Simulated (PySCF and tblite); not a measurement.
Values are calculated unless marked as measured or tabulated.
5 regioisomers of C8H5BrO:

| isomer | SMILES |
| --- | --- |
| A | [Br:1][c:2]1[cH:3][cH:4][cH:5][c:6]2[o:7][cH:8][cH:9][c:10]12 |
| B | [Br:1][c:2]1[cH:3][cH:4][c:5]2[cH:6][cH:7][o:8][c:9]2[cH:10]1 |
| C | [Br:1][c:2]1[cH:3][cH:4][cH:5][c:6]2[cH:7][cH:8][o:9][c:10]12 |
| D | [Br:1][c:2]1[cH:3][cH:4][c:5]2[o:6][cH:7][cH:8][c:9]2[cH:10]1 |
| E | [Br:1][c:2]1[cH:3][c:4]2[cH:5][cH:6][cH:7][cH:8][c:9]2[o:10]1 |

Each isomer is a Boltzmann average at 298.15 K over at most 2 conformers: GFN2-xTB geometries, energies PBE0/pcSseg-1 (D3(BJ) added where defined), GFN2-xTB thermal terms. Programs: PySCF with density fitting and tblite.

Rank the isomers by free energy at 298.15 K.


```json
{"isomer": "A", "ΔG (kcal/mol)": "0.0", "ΔE, lowest conformer": "0.0", "conformers": "1", "largest weight %": "100", "rms dipole (D)": "1.11"}
{"isomer": "D", "ΔG (kcal/mol)": "1.0", "ΔE, lowest conformer": "1.0", "conformers": "1", "largest weight %": "100", "rms dipole (D)": "2.08"}
{"isomer": "B", "ΔG (kcal/mol)": "1.1", "ΔE, lowest conformer": "1.1", "conformers": "1", "largest weight %": "100", "rms dipole (D)": "2.51"}
{"isomer": "C", "ΔG (kcal/mol)": "2.0", "ΔE, lowest conformer": "2.0", "conformers": "1", "largest weight %": "100", "rms dipole (D)": "2.33"}
{"isomer": "E", "ΔG (kcal/mol)": "3.5", "ΔE, lowest conformer": "3.5", "conformers": "1", "largest weight %": "100", "rms dipole (D)": "1.30"}
```

The run behind this (15 atoms in its input) took 6.8 min of wall time on one thread of Intel Xeon at 2.8 GHz, with a peak memory of 1.1 GiB. The host was shared with other jobs.
